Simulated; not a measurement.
Born–Oppenheimer molecular dynamics of H8SeSiSn (11 atoms, charge 0, multiplicity 1). It starts at the highest image of a converged band. Of that band: Neighbouring images differ by up to 1.7 eV, so the band resolves the path poorly. A vibrational analysis at the climbing image gives one clearly imaginary mode, 1015i cm⁻¹: a first-order saddle point.

These are results of RKS PBE-D4/def2-SVP, not measurements.

- ensemble: NVE (velocity Verlet)
- time step: 0.5 fs
- steps asked: 200
- starting velocities drawn for: 100 K
- seed: 3466

Frames 5 fs apart, positions in Å, forces in eV/Å.

Velocities at 5.0 fs (Å/ps):

```
Sn -0.07 -0.03 -0.49
Si 0.11 -0.17 -0.44
H -9.57 2.78 -1.46
H 7.56 10.30 8.84
H -10.86 0.20 8.50
H -1.93 -4.89 3.11
Se 0.20 -0.14 0.58
H -2.58 -5.59 12.11
H 2.62 6.83 -5.13
H -1.45 12.22 -12.12
H 5.98 -2.80 10.57
```

```xyz
11
Properties=species:S:1:pos:R:3:forces:R:3 time_fs=5.0 energy_less_start_eV=0.046 T=61
Sn -1.307 -0.691 0.090 0.01 0.13 -0.71
Si 0.882 1.015 -0.910 0.08 -0.01 0.02
H -1.269 -2.102 -0.949 0.01 0.29 0.27
H -2.211 -0.804 1.525 -0.23 -0.12 0.38
H -2.108 0.681 -0.723 0.19 -0.21 0.03
H 0.917 -0.379 0.332 0.14 0.00 0.08
Se 1.039 -1.559 1.701 0.14 -0.22 -0.13
H 0.374 2.289 -0.295 -0.05 0.09 -0.02
H 0.417 0.896 -2.329 -0.21 0.02 -0.17
H 2.386 1.149 -1.032 -0.02 -0.13 0.19
H 0.858 -0.423 2.629 -0.07 0.16 0.06
11
Properties=species:S:1:pos:R:3:forces:R:3 time_fs=10.0 energy_less_start_eV=0.058 T=51
Sn -1.307 -0.691 0.087 -0.29 0.52 0.15
Si 0.882 1.014 -0.913 -0.28 0.11 -0.30
H -1.315 -2.066 -0.930 0.04 -0.17 0.00
H -2.189 -0.767 1.597 0.11 -0.11 -0.17
H -2.140 0.660 -0.681 0.11 -0.03 -0.10
H 0.927 -0.406 0.360 0.19 -0.10 0.18
Se 1.040 -1.560 1.704 0.24 0.07 0.12
H 0.358 2.267 -0.242 0.03 -0.03 -0.14
H 0.408 0.934 -2.359 -0.11 0.06 0.24
H 2.377 1.192 -1.067 0.03 -0.19 0.25
H 0.881 -0.432 2.676 -0.05 -0.14 -0.22
11
Properties=species:S:1:pos:R:3:forces:R:3 time_fs=15.0 energy_less_start_eV=0.016 T=86
Sn -1.308 -0.690 0.084 -0.22 0.75 0.27
Si 0.880 1.014 -0.917 -0.63 0.04 -0.14
H -1.352 -2.065 -0.908 0.04 -0.36 -0.09
H -2.148 -0.757 1.638 0.21 -0.10 -0.35
H -2.149 0.633 -0.663 -0.12 0.17 -0.23
H 0.981 -0.458 0.434 0.19 -0.30 0.37
Se 1.042 -1.561 1.707 0.54 -0.25 -0.02
H 0.346 2.243 -0.218 0.06 0.07 -0.10
H 0.370 0.987 -2.345 -0.04 0.06 0.09
H 2.375 1.190 -1.044 0.06 -0.21 0.19
H 0.891 -0.460 2.684 -0.09 0.12 0.01
11
Properties=species:S:1:pos:R:3:forces:R:3 time_fs=20.0 energy_less_start_eV=-0.125 T=207
Sn -1.310 -0.687 0.081 0.02 0.91 -1.27
Si 0.873 1.015 -0.923 -0.96 -0.09 0.19
H -1.380 -2.134 -0.896 0.02 0.16 0.27
H -2.065 -0.770 1.613 -0.08 -0.08 0.25
H -2.182 0.635 -0.695 -0.14 -0.15 -0.09
H 1.083 -0.571 0.584 0.29 0.21 -0.23
Se 1.046 -1.563 1.710 0.84 -1.04 1.01
H 0.349 2.237 -0.217 0.10 0.19 0.00
H 0.323 1.055 -2.315 0.06 0.06 -0.26
H 2.384 1.138 -0.976 -0.07 -0.25 0.10
H 0.880 -0.466 2.690 -0.08 0.08 0.03
11
Properties=species:S:1:pos:R:3:forces:R:3 time_fs=25.0 energy_less_start_eV=-0.235 T=302
Sn -1.311 -0.682 0.076 0.08 1.13 -1.53
Si 0.858 1.015 -0.928 -1.37 0.03 0.14
H -1.402 -2.176 -0.830 0.03 0.19 0.21
H -1.997 -0.802 1.634 -0.14 0.03 0.26
H -2.245 0.604 -0.749 -0.06 -0.38 0.11
H 1.260 -0.613 0.657 0.43 0.68 -0.75
Se 1.052 -1.568 1.717 0.66 -1.29 1.79
H 0.377 2.268 -0.220 0.20 0.00 -0.03
H 0.294 1.135 -2.332 0.33 -0.02 0.01
H 2.378 1.028 -0.885 -0.16 -0.20 -0.04
H 0.851 -0.457 2.698 -0.01 -0.16 -0.17
11
Properties=species:S:1:pos:R:3:forces:R:3 time_fs=30.0 energy_less_start_eV=-0.397 T=441
Sn -1.312 -0.676 0.069 0.08 1.24 -0.50
Si 0.831 1.015 -0.931 -1.45 -0.04 0.25
H -1.416 -2.185 -0.720 0.06 -0.28 -0.13
H -1.958 -0.826 1.702 0.07 0.20 -0.38
H -2.328 0.493 -0.782 -0.19 -0.16 0.06
H 1.514 -0.549 0.613 -0.22 -0.99 1.13
Se 1.060 -1.576 1.728 1.25 0.12 -0.43
H 0.451 2.304 -0.227 0.19 -0.05 0.01
H 0.339 1.211 -2.353 0.35 -0.08 0.02
H 2.337 0.871 -0.801 -0.10 -0.14 -0.11
H 0.819 -0.472 2.676 -0.04 0.17 0.08
11
Properties=species:S:1:pos:R:3:forces:R:3 time_fs=35.0 energy_less_start_eV=-0.780 T=770
Sn -1.313 -0.666 0.060 0.18 0.89 -0.73
Si 0.791 1.014 -0.932 -1.03 -0.34 0.48
H -1.413 -2.244 -0.631 0.13 -0.05 -0.07
H -1.907 -0.804 1.698 0.05 0.24 -0.20
H -2.456 0.341 -0.801 -0.27 -0.02 -0.02
H 1.737 -0.669 0.781 0.22 -0.06 0.14
Se 1.072 -1.585 1.739 0.69 -0.48 0.60
H 0.567 2.331 -0.232 0.07 0.03 0.07
H 0.462 1.269 -2.375 0.13 -0.08 -0.14
H 2.267 0.678 -0.742 -0.22 -0.12 -0.07
H 0.780 -0.460 2.664 0.04 -0.01 -0.05
11
Properties=species:S:1:pos:R:3:forces:R:3 time_fs=40.0 energy_less_start_eV=-0.993 T=953
Sn -1.314 -0.655 0.049 -0.10 0.61 -1.65
Si 0.743 1.011 -0.929 -0.52 -0.31 0.23
H -1.379 -2.312 -0.557 0.20 0.39 0.07
H -1.848 -0.727 1.659 -0.08 0.19 0.46
H -2.637 0.176 -0.819 0.13 -0.16 0.14
H 2.033 -0.799 0.982 0.46 0.35 -0.24
Se 1.086 -1.595 1.751 0.13 -0.66 0.92
H 0.701 2.357 -0.223 -0.04 -0.19 -0.01
H 0.619 1.307 -2.417 -0.09 -0.14 0.23
H 2.148 0.460 -0.700 -0.22 0.00 -0.03
H 0.751 -0.447 2.641 0.13 -0.09 -0.11
11
Properties=species:S:1:pos:R:3:forces:R:3 time_fs=45.0 energy_less_start_eV=-0.984 T=946
Sn -1.315 -0.643 0.035 -0.65 0.84 -1.10
Si 0.691 1.005 -0.924 -0.04 -0.45 0.11
H -1.298 -2.302 -0.473 0.21 0.08 -0.03
H -1.799 -0.602 1.702 0.12 0.14 0.01
H -2.791 -0.023 -0.805 0.40 -0.11 0.22
H 2.382 -0.873 1.148 -1.45 -0.78 0.77
Se 1.101 -1.606 1.766 1.90 0.25 -0.36
H 0.825 2.342 -0.216 -0.16 -0.21 0.04
H 0.753 1.314 -2.414 -0.34 -0.11 0.21
H 1.979 0.243 -0.665 -0.08 0.13 0.00
H 0.751 -0.445 2.600 0.10 0.22 0.13
11
Properties=species:S:1:pos:R:3:forces:R:3 time_fs=50.0 energy_less_start_eV=-1.110 T=1054
Sn -1.317 -0.629 0.019 -0.74 1.00 -0.21
Si 0.638 0.995 -0.918 0.19 -0.86 0.32
H -1.166 -2.276 -0.395 0.21 -0.28 -0.08
H -1.725 -0.448 1.747 0.22 -0.03 -0.51
H -2.861 -0.245 -0.745 0.13 0.12 0.01
H 2.457 -1.093 1.462 0.29 0.12 -0.03
Se 1.121 -1.618 1.781 0.05 -0.21 0.64
H 0.913 2.283 -0.196 -0.20 0.01 0.20
H 0.810 1.298 -2.373 -0.42 0.02 -0.26
H 1.791 0.058 -0.632 0.09 0.24 -0.03
H 0.778 -0.407 2.580 0.17 -0.15 -0.05
11
Properties=species:S:1:pos:R:3:forces:R:3 time_fs=55.0 energy_less_start_eV=-1.123 T=1065
Sn -1.321 -0.613 0.003 -0.42 0.27 -0.46
Si 0.586 0.977 -0.909 0.31 -0.67 0.02
H -0.987 -2.295 -0.332 0.04 0.26 0.05
H -1.603 -0.298 1.691 0.07 -0.11 -0.03
H -2.902 -0.441 -0.680 -0.14 0.20 -0.15
H 2.582 -1.308 1.796 0.24 0.04 0.00
Se 1.141 -1.630 1.796 0.17 -0.20 0.54
H 0.952 2.219 -0.134 -0.25 -0.07 0.10
H 0.769 1.285 -2.375 -0.38 0.04 -0.01
H 1.625 -0.072 -0.608 0.29 0.27 -0.12
H 0.841 -0.392 2.555 0.07 -0.03 0.06
11
Properties=species:S:1:pos:R:3:forces:R:3 time_fs=60.0 energy_less_start_eV=-0.980 T=942
Sn -1.325 -0.596 -0.015 -0.65 -0.18 -0.79
Si 0.537 0.955 -0.901 0.37 -0.37 -0.29
H -0.799 -2.261 -0.262 -0.19 0.42 0.05
H -1.465 -0.171 1.629 -0.10 -0.10 0.46
H -2.962 -0.592 -0.644 0.19 0.17 0.01
H 2.739 -1.504 2.109 -1.75 -0.18 -0.33
Se 1.162 -1.642 1.814 2.21 -0.12 0.80
H 0.932 2.142 -0.051 -0.26 -0.06 -0.06
H 0.638 1.280 -2.381 -0.23 0.07 0.24
H 1.528 -0.138 -0.613 0.40 0.24 -0.21
H 0.923 -0.382 2.545 0.01 0.11 0.14
```

Of the whole run (100 fs, mean temperature of the second half 994 K): The conserved energy stayed within 0.068 meV per atom of its start (net change -0.061 meV per atom), so the integration is sound. The system heated up, since it started high on the potential surface and ran downhill. A run of 0.1 ps of so small a system gives no equilibrium averages. The orbitals stay closed-shell, which can raise the energy where a bond breaks towards radicals; this wasn't checked here.

Run time: 7.8 min on 2 threads of Arm Neoverse V1 (shared host), peak memory 0.16 GiB.
